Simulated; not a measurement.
Results of a calculation; reference values are marked as such.
U+, configuration [Rn] 5f3.5 7s1.5 (fractional occupations, a model configuration). Level of theory: scalar-relativistic Kohn-Sham, PBE, spin-polarised, spherical densities, point nucleus; open shells are filled with parallel spins first (spin-orbit coupling, left out, can overturn this in heavy ions) (a radial shooting solver on a logarithmic mesh with Libxc functionals).

Normalised radial functions P(r) = r R(r), r in bohr:

r,6s down
0.0005463,0.0445
0.0006411,0.0495
0.0007524,0.0550
0.0008829,0.0610
0.001028,0.0671
0.001206,0.0740
0.001416,0.0812
0.001661,0.0887
0.001949,0.0965
0.002288,0.1041
0.002684,0.1115
0.00315,0.1182
0.003667,0.1235
0.004304,0.1274
0.00505,0.1289
0.005927,0.1272
0.006955,0.1212
0.008162,0.1100
0.009578,0.0927
0.01124,0.0683
0.01309,0.0384
0.01536,0.0001
0.01802,-0.0438
0.02115,-0.0904
0.02482,-0.1352
0.02912,-0.1716
0.03417,-0.1917
0.0401,-0.1871
0.04669,-0.1536
0.05479,-0.0855
0.0643,0.0113
0.07545,0.1212
0.08854,0.2182
0.1039,0.2699
0.1219,0.2470
0.1431,0.1377
0.1666,-0.0298
0.1955,-0.2223
0.2294,-0.3568
0.2692,-0.3620
0.3159,-0.2084
0.3707,0.0654
0.4351,0.3567
0.5105,0.5363
0.5944,0.5138
0.6975,0.2680
0.8185,-0.1336
0.9605,-0.5565
1.127,-0.8682
1.323,-0.9940
1.552,-0.9344
1.822,-0.7475
2.121,-0.5262
2.489,-0.3145
2.92,-0.1611
3.427,-0.0700
4.022,-0.0252
4.72,-0.0074
5.539,-0.0017
6.5,-0.0003
7.566,0.0000
8.879,0.0000
10.42,0.0000
12.23,0.0000

6s down: eigenvalue -51.963 eV, 5 radial nodes at r = 0.0154, 0.0632, 0.163, 0.358, 0.779 bohr, <r> = 1.48 bohr, 90 % of the charge inside 2.11 bohr.

Timing: the calculation behind this took 0.51 s of wall time on one thread (processor not recorded).
